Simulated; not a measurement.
Values are calculated unless marked as measured or tabulated.
Species: Fm84+. Configuration: [Ne] 3s2 3p4 (the NIST ground configuration).

Level of theory: non-relativistic Kohn-Sham, TPSS, spin-polarised, spherical densities, point nucleus; open shells are filled with parallel spins first (spin-orbit coupling, left out, can overturn this in heavy ions); meta-GGA in the generalised Kohn-Sham scheme; relativity is left out, which matters for an element this heavy (a radial shooting solver on a logarithmic mesh with Libxc functionals).

Energy parts (hartree):
part                       energy
total                 -21853.1866
kinetic                21852.4423
electron-nucleus      -45143.7152
Hartree                 1646.5236
exchange-correlation    -208.4373

Orbitals (lengths in bohr, moments of r in powers of bohr; r(max) is where P^2 peaks):
1s up: occ. 1; eigenvalue (hartree) -4682.296; <r^4> 2.336e-07; r(max) 0.01004
1s down: occ. 1; eigenvalue (hartree) -4681.929; <r^4> 2.335e-07; r(max) 0.01004
2s up: occ. 1; eigenvalue (hartree) -1052.830; <r^4> 0.00003414; r(max) 0.05387
2s down: occ. 1; eigenvalue (hartree) -1052.643; <r^4> 0.00003408; r(max) 0.05387
2p up: occ. 3; eigenvalue (hartree) -1033.092; <r^4> 0.00002094; r(max) 0.04163
2p down: occ. 3; eigenvalue (hartree) -1032.741; <r^4> 0.00002092; r(max) 0.04165
3s up: occ. 1; eigenvalue (hartree) -439.9855; <r^4> 0.0008272; r(max) 0.1391
3s down: occ. 1; eigenvalue (hartree) -438.8688; <r^4> 0.0008305; r(max) 0.1392
3p up: occ. 3; eigenvalue (hartree) -432.1764; <r^4> 0.0006873; r(max) 0.1295
3p down: occ. 1; eigenvalue (hartree) -431.0315; <r^4> 0.0006898; r(max) 0.1296

The highest occupied level is 3p down at -11729.0 eV. For comparison, the ionisation energy in NIST's Atomic Spectra Database is 12220 eV (theoretical). In exact Kohn-Sham theory the highest level is minus the ionisation energy, but local and semilocal functionals leave it too shallow, through self-interaction and a potential that decays too fast; potentials with the right tail come closer.

Time and hardware: the calculation behind this needed 0.08 s of wall time on one thread (processor not recorded).
